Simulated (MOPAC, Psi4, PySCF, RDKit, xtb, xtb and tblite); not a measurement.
Two geometries of C7H8O2, SMILES C(=C/c1ccco1)/OC, relaxed at GFN2-xTB with one dihedral held; other torsions can differ between them too.

Structure A

```
17

C     -1.2277     1.4819     0.0969
O     -1.9515     0.3166     0.4206
C     -1.2917    -0.8261     0.6884
C     -0.0083    -1.1680     0.5653
C      1.1090    -0.3949     0.0315
C      1.3670     0.0952    -1.2200
C      2.6474     0.6966    -1.1581
C      3.0775     0.5264     0.1194
O      2.1599    -0.1349     0.8458
H     -1.9440     2.3008     0.1555
H     -0.8118     1.4305    -0.9122
H     -0.4155     1.6531     0.8078
H     -1.9979    -1.5515     1.0734
H      0.2689    -2.1396     0.9520
H      0.7371     0.0110    -2.0825
H      3.1700     1.1821    -1.9567
H      3.9800     0.8172     0.6192
```

Structure B

```
17

C     -3.0611     0.5715    -0.1874
O     -1.6871     0.2737    -0.2518
C     -1.2931    -0.8316     0.4288
C     -0.0168    -1.2185     0.5259
C      1.1158    -0.4963     0.0087
C      1.2259     0.5093    -0.9192
C      2.5961     0.8471    -0.9769
C      3.2215     0.0361    -0.0803
O      2.3386    -0.7770     0.5228
H     -3.2142     1.4535    -0.8068
H     -3.3738     0.7923     0.8388
H     -3.6675    -0.2539    -0.5759
H     -2.0832    -1.4231     0.8782
H      0.2119    -2.1000     1.1036
H      0.4245     0.9366    -1.4836
H      3.0525     1.5908    -1.5981
H      4.2493    -0.0555     0.2106
```

Problem. Which is lower in energy at the level B3LYP-D3(BJ)/def2-SVP // GFN2-xTB (Psi4 1.11), and by how much?

Solution. B is lower, by 4.71 kcal/mol (dihedral C3–C4–C5–O9: 120° in A, 160° in B).

E(B) − E(A) in kcal/mol at the other levels, on the same two geometries: GFN2-xTB (xtb and tblite) -3.14; MMFF94 // GFN2-xTB (RDKit) -6.42; B3LYP/def2-SVP // GFN2-xTB (Psi4) -6.14; PBE/def2-SVP // GFN2-xTB (Psi4) -5.72; PBE-D3(BJ)/def2-SVP // GFN2-xTB (Psi4) -4.83; UFF // GFN2-xTB (RDKit) -17.26; PM6, restricted, heats of formation // GFN2-xTB (MOPAC) 1.61; PM7, restricted, heats of formation // GFN2-xTB (MOPAC) 0.49; GFN1-xTB // GFN2-xTB (xtb) -3.57; restricted B3LYP/6-31G*, spherical d, density fitting // GFN2-xTB (PySCF) -5.42; restricted Hartree-Fock/STO-3G // GFN2-xTB (PySCF) -6.18; restricted LDA (SVWN5)/6-31G*, spherical d, density fitting // GFN2-xTB (PySCF) -3.90; restricted B3LYP/3-21G, density fitting // GFN2-xTB (PySCF) -4.91.
